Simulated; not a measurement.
Redistribution: C3H6FI + C2H3I → C3H6I2 + C2H3F

Gas-phase species: C3H6FI `CC(I)CF`, singlet; C2H3I (vinyl iodide) `C=CI`, singlet; C3H6I2 (1,2-diiodopropane) `CC(I)CI`, singlet; C2H3F `C=CF`, singlet. The partners trade F for I; both sit on C, so the bond types are kept.

Shapes, held fixed at every level: PBE0-D4/def2-TZVP. Flexible molecules stand in one conformer, not always the lowest. Programs: an electronic-structure code. Electronic energies: no zero-point or thermal term.

```tsv
level	kind	ΔE (kJ/mol)	less CCSD(T)/def2-TZVPP
HF/def2-TZVPP	Hartree–Fock	-12.4	+7.4
PBE-D4/def2-TZVPP	GGA	-25.2	-5.4
r2SCAN-D4/def2-TZVPP	meta-GGA	-22.7	-2.9
B3LYP-D4/def2-TZVPP	global hybrid	-22.6	-2.8
wB97M-V/def2-TZVPP	range-separated hybrid	-19.8	0.0
wB97X-V/def2-TZVPP	range-separated hybrid	-17.6	+2.2
CCSD/def2-TZVPP	coupled cluster or CI	-17.6	+2.2
CCSD(T)/def2-TZVPP	coupled cluster or CI	-19.8	0.0
```

The highest level, CCSD(T)/def2-TZVPP, gives ΔE = -19.8 kJ/mol; the levels span -25.2 to -12.4. The column of differences is taken from that level and isn't an error. No measured value is set beside it here. For atoms past krypton def2 sets carry core potentials with scalar relativity. Outer-core shells of I are correlated, in sets that cover them unevenly.

Time and hardware: 27 timed runs behind this (inputs of 6 to 11 atoms) needed 1.1 s to 5.7 min of wall time each (median 5 s), on 2 to 4 threads of various AMD EPYC and Arm Neoverse processors (where recorded), plus one NVIDIA H100 GPU for 7 of the runs. Some hosts and some GPUs were shared with other jobs. The program was a development build.
